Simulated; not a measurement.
Results of a calculation; reference values are marked as such.
Species: Pa+. Configuration: [Rn] 5f1 7s2 7p1 (not the ground configuration). Code: a radial shooting solver on a logarithmic mesh with Libxc functionals. Model: scalar-relativistic Kohn-Sham, PBE, spin-polarised, spherical densities, finite nucleus; open shells are filled with parallel spins first (spin-orbit coupling, left out, can overturn this in heavy ions); Fermi nuclear charge, rms radius 5.6995 fm.

Normalised radial functions P(r) = r R(r), r in bohr:

r,7p up,7p down
0.0008972,0.0007,0.0007
0.001053,0.0008,0.0008
0.001236,0.0011,0.0011
0.00145,0.0014,0.0014
0.001701,0.0018,0.0018
0.001997,0.0024,0.0024
0.002362,0.0031,0.0031
0.002772,0.0039,0.0040
0.003253,0.0051,0.0051
0.003817,0.0065,0.0065
0.004479,0.0083,0.0083
0.005257,0.0105,0.0105
0.006218,0.0135,0.0135
0.007297,0.0169,0.0169
0.008563,0.0211,0.0211
0.01005,0.0260,0.0260
0.01179,0.0316,0.0316
0.01384,0.0379,0.0379
0.01637,0.0449,0.0449
0.01921,0.0514,0.0514
0.02254,0.0570,0.0571
0.02646,0.0608,0.0608
0.03105,0.0612,0.0613
0.03673,0.0565,0.0566
0.0431,0.0456,0.0457
0.05058,0.0276,0.0276
0.05935,0.0028,0.0028
0.06965,-0.0264,-0.0264
0.08174,-0.0555,-0.0555
0.09669,-0.0783,-0.0784
0.1135,-0.0845,-0.0846
0.1332,-0.0690,-0.0691
0.1563,-0.0305,-0.0306
0.1834,0.0241,0.0242
0.2152,0.0796,0.0797
0.2545,0.1160,0.1161
0.2987,0.1107,0.1108
0.3505,0.0600,0.0600
0.4114,-0.0241,-0.0242
0.4827,-0.1126,-0.1128
0.5711,-0.1705,-0.1706
0.6701,-0.1624,-0.1623
0.7864,-0.0852,-0.0850
0.9229,0.0402,0.0406
1.083,0.1720,0.1725
1.271,0.2631,0.2636
1.503,0.2756,0.2762
1.764,0.1948,0.1955
2.07,0.0385,0.0389
2.43,-0.1570,-0.1570
2.851,-0.3472,-0.3467
3.346,-0.4928,-0.4890
3.958,-0.5630,-0.5553
4.645,-0.5364,-0.5315
5.451,-0.4369,-0.4402
6.396,-0.3081,-0.3157
7.506,-0.1883,-0.1940
8.809,-0.0975,-0.1011
10.42,-0.0396,-0.0421
12.23,-0.0134,-0.0149
14.35,-0.0035,-0.0042

7p up: eigenvalue -7.281 eV, 5 radial nodes at r = 0.0603, 0.171, 0.394, 0.880, 2.14 bohr, <r> = 4.51 bohr, 90 % of the charge inside 6.42 bohr. 7p down (empty): eigenvalue -6.612 eV, 5 radial nodes at r = 0.0603, 0.171, 0.394, 0.880, 2.14 bohr, <r> = 4.54 bohr, 90 % of the charge inside 6.49 bohr.

Timing: the calculation behind this needed 0.89 s of wall time on one thread (processor not recorded).
